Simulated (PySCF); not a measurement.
# Removing an electron from `C=C[CH2][GeH2][GeH3]`

Compound: C3H10Ge2.
Cartesian coordinates in Å at the PBE0-D3(BJ)/def2-SVP level; atoms count from 1:
```
atom  x, y, z in Å
C1     2.162    0.151   -1.072
C2     1.493   -0.092    0.058
C3     0.763   -1.350    0.379
Ge4   -1.191   -1.151    0.134
Ge5   -2.017    0.855    1.216
H6     2.651    1.113   -1.248
H7     2.247   -0.603   -1.861
H8     1.438    0.703    0.813
H9     0.928   -1.658    1.424
H10    1.085   -2.179   -0.271
H11   -1.488   -1.080   -1.378
H12   -1.906   -2.390    0.717
H13   -1.212    2.086    0.760
H14   -1.880    0.733    2.747
H15   -3.501    1.091    0.880
```

Level: wB97X-D/def2-SVPD (PySCF). Frontier orbitals with their largest atomic shares (Löwdin; up to four atoms above 4 %):

```json
{"orbital": "HOMO−3", "ε (eV)": "-11.19", "main atoms": "Ge5 24 %, H15 19 %, C3 12 %, C2 10 %"}
{"orbital": "HOMO−2", "ε (eV)": "-10.99", "main atoms": "Ge4 26 %, Ge5 17 %, H12 15 %, H11 15 %"}
{"orbital": "HOMO−1", "ε (eV)": "-9.78", "main atoms": "Ge5 32 %, Ge4 31 %, H12 6 %, H11 6 %"}
{"orbital": "HOMO", "ε (eV)": "-8.92", "main atoms": "?"}
{"orbital": "LUMO", "ε (eV)": "1.63", "main atoms": "C1 20 %, Ge4 17 %, C2 16 %, Ge5 13 %"}
{"orbital": "LUMO+1", "ε (eV)": "1.66", "main atoms": "Ge5 37 %, Ge4 16 %, H13 11 %, H14 9 %"}
{"orbital": "LUMO+2", "ε (eV)": "1.91", "main atoms": "Ge4 26 %, Ge5 16 %, C2 9 %, C3 9 %"}
```

Question: What vertical ionisation energy does ΔSCF give, and how far is −ε(HOMO) from it?

Answer: ΔSCF: 9.05 eV (873 kJ/mol; threshold wavelength 137 nm); ⟨S²⟩ of the doublet left behind is 0.760, against 0.75 for a pure doublet. −ε(HOMO) is 8.92 eV, 0.13 eV below it. For the exact functional −ε(HOMO) would equal the first vertical ionisation energy; wB97X-D (range-separated hybrid) comes within 0.13 eV of that here. Holes in the HOMO−1 and HOMO−2 were tried too where these lie within 1.2 eV of the HOMO; the lowest converged state counts.

Question: On which atoms does the HOMO lie?

Answer: C1 (terminal =CH2 carbon) 32 %, C2 (alkene CH carbon) 26 %, C3 (sp3 carbon bound to germanium) 15 %, Ge4 (germanium bonded to C, Ge and 2 H) 10 %, so no atom holds as much as 40 %. The HOMO−1 lies 0.86 eV lower.

Question: With α = 105.5 au, estimate the like-pair dispersion coefficient by London's formula C6 = (3/4)α²I.

Answer: I = 0.3326 Eh, so C6 ≈ 2770 au, a rough estimate.

Question: How many of the 10 lowest singlet excitations (vertical TDDFT, same level) lie below the ionisation energy?

Answer: All 10; they run from 6.74 to 7.90 eV.

The structure is a single PBE0-D3(BJ)/def2-SVP conformer in the gas phase; no vibrational or solvent corrections. The calculation is non-relativistic, for germanium too.

wB97X-D is run here without its empirical dispersion term; that term would change no orbital, density or response property at a fixed geometry.

Cost: the TDDFT wB97X-D/def2-SVPD run behind this (15 atoms in its input) took 2.3 min of wall time on one thread (processor not recorded).
